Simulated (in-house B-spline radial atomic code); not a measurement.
Successive ionisation energies of rutherfordium; each step leads to the configuration of the next row (after the last: [Ar] 3d3/2(4) 3d5/2(5)). Dirac energy differences include first-order Breit, QED and recoil terms. NIST's values go from ground level to ground level; the uncertainty of those that are theory runs from under 0.1 % in few-electron ions to several per cent in heavy many-electron ones. Computed with an all-electron radial atomic-structure program (B-spline basis): Dirac-Hartree-Fock, jj configuration that fills j = l - 1/2 first, finite nuclei.

A number in brackets counts the electrons of a j subshell.

```tsv
ion	configuration	ionisation energy (eV)	tabulated value (eV)	computed minus tabulated (eV)	highest orbital	largest mean radius (bohr)
Rf58+	[Kr] 4d10	3857.0	3857	0	4d5/2	0.27354
Rf59+	[Kr] 4d3/2(4) 4d5/2(5)	3941.8	3938	4	4d5/2	0.27257
Rf60+	[Kr] 4d3/2(4) 4d5/2(4)	4027.2	4025	2	4d5/2	0.2716
Rf61+	[Kr] 4d3/2(4) 4d5/2(3)	4113.2	4116	-3	4d5/2	0.27064
Rf62+	[Kr] 4d3/2(4) 4d5/2(2)	4199.8	4203	-3	4d5/2	0.26968
Rf63+	[Kr] 4d3/2(4) 4d5/2(1)	4287.0	4287	0	4d5/2	0.26873
Rf64+	[Kr] 4d3/2(4)	4488.6	4489	0	4d3/2	0.26778
Rf65+	[Kr] 4d3/2(3)	4579.3	4580	-1	4d3/2	0.26675
Rf66+	[Kr] 4d3/2(2)	4670.6	4670	1	4d3/2	0.26572
Rf67+	[Kr] 4d3/2(1)	4762.5	4760	2	4d3/2	0.26469
Rf68+	[Ar] 3d10 4s2 4p6	5124.8	5130	-5	4p3/2	0.26368
Rf69+	[Ar] 3d10 4s2 4p1/2(2) 4p3/2(3)	5213.0	5210	3	4p3/2	0.26261
Rf70+	[Ar] 3d10 4s2 4p1/2(2) 4p3/2(2)	5301.7	5300	2	4p3/2	0.26168
Rf71+	[Ar] 3d10 4s2 4p1/2(2) 4p3/2(1)	5390.8	5390	1	4p3/2	0.26076
Rf72+	[Ar] 3d10 4s2 4p1/2(2)	6098.7	6100	-1	4p1/2	0.2377
Rf73+	[Ar] 3d10 4s2 4p1/2(1)	6203.1	6200	3	4p1/2	0.23702
Rf74+	[Ar] 3d10 4s2	6468.9	6470	-1	4s1/2	0.23633
Rf75+	[Ar] 3d10 4s1	6571.5	6570	2	4s1/2	0.2355
Rf76+	[Ar] 3d10	10169.8	10170	0	3d5/2	0.13012
```

Problem. Where is the largest jump?

Solution. From Rf75+ to Rf76+, by a factor of 1.55 (6571.5 to 10170 eV); the highest orbital goes from 4s1/2 to 3d5/2.

Run times: 20 timed runs behind this took 0.3 to 0.72 s of wall time each (median 0.51 s), on one thread (processor not recorded).
